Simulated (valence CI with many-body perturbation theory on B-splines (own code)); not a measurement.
**Hs⁷⁶⁺ in brief**

Computed by relativistic CI+MBPT: four valence electrons over a frozen Dirac-Fock core [Ar] 3d10, radial functions for each j: 11 s, 11 p, 9 d, 7 f, 5 g, 2 h, 1 i, with the one-electron correlation potential Σ1 (screened to all orders), the two-electron term Σ2, the three-electron term Σ3, Breit, model QED; selected single and double excitations, second order for the rest (own B-spline code, finite nucleus).

The last digits are not significant, and no measured levels were compared; by estimate large intervals hold to a few tenths of a per cent, small ones and those within an open d or f shell to about a per cent.

Levels are named by their leading jj configuration (3d3/2^4 stands for four electrons in 3d with j = 3/2), which in mixed levels can hold well under half, so a name can repeat and another be missing.

Rates and lifetimes use the calculated energies. Strong lines usually hold to 10 to 20 %, long lifetimes can be off by a factor of two.

Q: What is the ground level?

A: (4s^2 4p1/2^2) J=0, composition 67 % 4s2 4p2 3P + 32 % 4s2 4p2 1S.

Q: How well does LS coupling describe the low levels?

A: Among the lowest 20 levels the leading LS term, summed over configurations, holds 53 % on average. For single configurations the figures are 53 % in LS and 98 % in jj coupling. Terms mix most in the J = 2 level at 103.71 Ry, where the leading one holds 26 %.

Q: What is the ionisation energy?

A: 6842.3 eV; NIST lists 6840 ± 110 eV (theoretical).

Q: What are the static dipole polarisabilities of the lowest levels?

A: (4s^2 4p1/2^2) J=0 0.00256 bohr³, of which the core gives 0.000322.

Q: Name the longest-lived excited levels whose lifetime is computed, and their main decay.

A: (4s^2 4p1/2 4p3/2) J=2 at 56.51 Ry lives 1.83 ns, mostly by E2 to (4s^2 4p1/2^2) J=0; (4s^2 4p1/2 4p3/2) J=1 at 56.01 Ry lives 412 ps, mostly by M1 to (4s^2 4p1/2^2) J=0.

Q: Where does the other parity begin?

A: At (4s 4p1/2^2 4p3/2) J=2, 70.62 Ry.

Cost: the run behind this took 6.1 min of wall time on one thread of Arm Neoverse N1. The host was shared, so the time is rough.
